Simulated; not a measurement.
Compare A (`C[C@H]1[SiH2][C@@H]1Cl`) with its isomer B (`C[Si]1(Cl)CC1`).

Gas-phase electronic energies from the program, PBE0-D4/def2-TZVP geometries. CCSD(T)/CBS adds triple-zeta CCSD(T) − MP2 to the extrapolated MP2 energy (def2 sets, frozen cores). DFT in def2-TZVPP. B3LYP here is the variant with VWN-RPA as its local correlation; programs differ in this.

A:

```xyz
12

C     0.298   -0.880    1.295
C     0.513    0.059    0.136
Si   -0.170   -0.140   -1.585
C    -0.606    1.041   -0.221
Cl   -0.223    2.760   -0.252
H     1.053   -1.669    1.306
H    -0.680   -1.365    1.243
H     0.352   -0.345    2.249
H     1.489    0.541    0.128
H     0.628    0.356   -2.723
H    -1.121   -1.230   -1.892
H    -1.535    0.873    0.317
```

B:

```xyz
12

C    -1.500   -1.055    0.424
Si   -0.344    0.386    0.299
Cl   -1.114    2.047    1.226
C     0.790    0.654   -1.108
C     1.474    0.220    0.238
H    -2.458   -0.826   -0.048
H    -1.684   -1.316    1.468
H    -1.058   -1.917   -0.080
H     0.840   -0.066   -1.920
H     1.014    1.663   -1.438
H     1.937   -0.763    0.239
H     2.104    0.973    0.702
```

Which isomer does CCSD(T)/CBS put lower? Give the gap. (Best estimate.)

The program gave: B, by 208.6 kJ/mol.

Give E(B) − E(A) in kJ/mol with PBE-D4, r2SCAN-D4, B2PLYP, CCSD(T)/def2-TZVPP, B3LYP, CCSD/def2-TZVPP, ωB97M-V. (An estimate is asked.)

The program gave: PBE-D4 -200.8, r2SCAN-D4 -214.4, B2PLYP -209.1, CCSD(T)/def2-TZVPP -206.8, B3LYP -206.6, CCSD/def2-TZVPP -209.2, ωB97M-V -213.1. None reverses the order clearly.

Largest T1 diagnostic: 0.011.

From PBE to PBE0 (25 % exact exchange), in def2-TZVPP and without D4, E(B) − E(A) moves by −7.3 kJ/mol.

Wall-clock times of runs on species here (12 atoms): PBE-D4/def2-TZVPP single point (2 runs), 2.4 to 3.3 s each; PBE0-D4/def2-TZVPP single point (2 runs), 3 to 4.1 s each; B97M-V/def2-TZVPP single point, 13 s; wB97M-V/def2-TZVPP single point (2 runs), 11 to 16 s each; CCSD(T)/def2-TZVPP single point (2 runs), 2.6 to 6.6 min each; PBE0-D4/def2-TZVP vibrational analysis, 11 min. They ran on 4 threads of Arm Neoverse V2 (where recorded). Some hosts were shared, and the program was a development build.
